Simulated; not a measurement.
Ionisation ladder of tellurium, from Te I to Te XXII. Each ion is in the ground configuration listed by NIST, and IE = E(next ion) - E(this ion). All-electron calculation, Dirac Kohn-Sham, PBE, spin-unpolarised, spherical densities, finite nucleus; open shells fill j = l - 1/2 first; Fermi nuclear charge, rms radius 4.7423 fm. Program: a radial shooting solver on a logarithmic mesh with Libxc functionals.

| species | configuration | E (hartree) | IE, Delta-SCF (eV) | -e(HOMO) (eV) | HOMO | <r> HOMO (bohr) | IE, NIST (eV) | kind | error (eV) |
|---|---|---|---|---|---|---|---|---|---|
| Te I | [Kr] 4d10 5s2 5p4 | -6796.61316 | 9.352 | 5.622 | 5p3/2 | 2.72 | 9.010 | exp. | +0.342 |
| Te II | [Kr] 4d10 5s2 5p3 | -6796.26948 | 17.451 | 13.255 | 5p3/2 | 2.52 | 18.6 | exp. | -1.149 |
| Te III | [Kr] 4d10 5s2 5p2 | -6795.62817 | 27.537 | 22.837 | 5p1/2 | 2.29 | 27.84 | exp. | -0.303 |
| Te IV | [Kr] 4d10 5s2 5p1 | -6794.61620 | 37.334 | 32.341 | 5p1/2 | 2.18 | 37.416 | exp. | -0.082 |
| Te V | [Kr] 4d10 5s2 | -6793.24420 | 59.090 | 53.222 | 5s1/2 | 1.87 | 59 | exp. | -0.210 |
| Te VI | [Kr] 4d10 5s1 | -6791.07268 | 71.135 | 65.035 | 5s1/2 | 1.81 | 69 | theory | +2.035 |
| Te VII | [Kr] 4d10 | -6788.45852 | 123.96 | 113.09 | 4d5/2 | 0.949 | 124.2 | exp. | -0.2 |
| Te VIII | [Kr] 4d9 | -6783.90321 | 146.31 | 134.98 | 4d5/2 | 0.926 | 143 | theory | +3.3 |
| Te IX | [Kr] 4d8 | -6778.52653 | 169.53 | 157.78 | 4d5/2 | 0.904 | 167 | theory | +2.5 |
| Te X | [Kr] 4d7 | -6772.29647 | 193.57 | 181.42 | 4d5/2 | 0.885 | 191 | theory | +2.5 |
| Te XI | [Kr] 4d6 | -6765.18278 | 218.40 | 205.86 | 4d5/2 | 0.867 | 215 | theory | +3.4 |
| Te XII | [Kr] 4d5 | -6757.15664 | 243.98 | 231.07 | 4d5/2 | 0.850 | 245 | theory | -1.0 |
| Te XIII | [Kr] 4d4 | -6748.19043 | 272.42 | 259.06 | 4d3/2 | 0.827 | 272 | theory | +0.4 |
| Te XIV | [Kr] 4d3 | -6738.17924 | 299.61 | 285.90 | 4d3/2 | 0.812 | 299 | theory | +0.6 |
| Te XV | [Kr] 4d2 | -6727.16894 | 327.47 | 313.43 | 4d3/2 | 0.798 | 328 | theory | -0.5 |
| Te XVI | [Kr] 4d1 | -6715.13463 | 355.99 | 341.62 | 4d3/2 | 0.784 | 354 | theory | +2.0 |
| Te XVII | [Kr] | -6702.05223 | 462.62 | 447.44 | 4p3/2 | 0.741 | 461 | theory | +1.6 |
| Te XVIII | [Ar] 3d10 4s2 4p5 | -6685.05112 | 493.26 | 477.87 | 4p3/2 | 0.733 | 491 | theory | +2.3 |
| Te XIX | [Ar] 3d10 4s2 4p4 | -6666.92427 | 524.27 | 508.70 | 4p3/2 | 0.725 | 522 | theory | +2.3 |
| Te XX | [Ar] 3d10 4s2 4p3 | -6647.65761 | 555.63 | 539.90 | 4p3/2 | 0.717 | 555 | theory | +0.6 |
| Te XXI | [Ar] 3d10 4s2 4p2 | -6627.23866 | 601.77 | 585.50 | 4p1/2 | 0.692 | 599 | theory | +2.8 |
| Te XXII | [Ar] 3d10 4s2 4p1 | -6605.12388 | 634.49 | 618.09 | 4p1/2 | 0.685 | 633 | theory | +1.5 |

Reference values: NIST Atomic Spectra Database (exp. = measured, semi-emp. = semi-empirical, theory = theoretical value adopted there). Errors are taken from the NIST values before rounding. The ionisation energy per charge of the ion left behind rises most, in proportion, at Te VII ([Kr] 4d10), from 11.856 to 17.708 eV. Against the entries that are not theoretical the mean signed error is -0.7 % and the largest -6.2 %. Spin polarisation and multiplet splitting are left out, so open shells lie too high by an amount that depends on their filling.

Beside tabulated values, note that spin-unpolarised runs miss the spin-polarisation part of the exchange energy of open shells.

Time and hardware: 23 timed runs behind this took 0.07 to 0.1 s of wall time each (median 0.08 s), on one thread (processor not recorded).
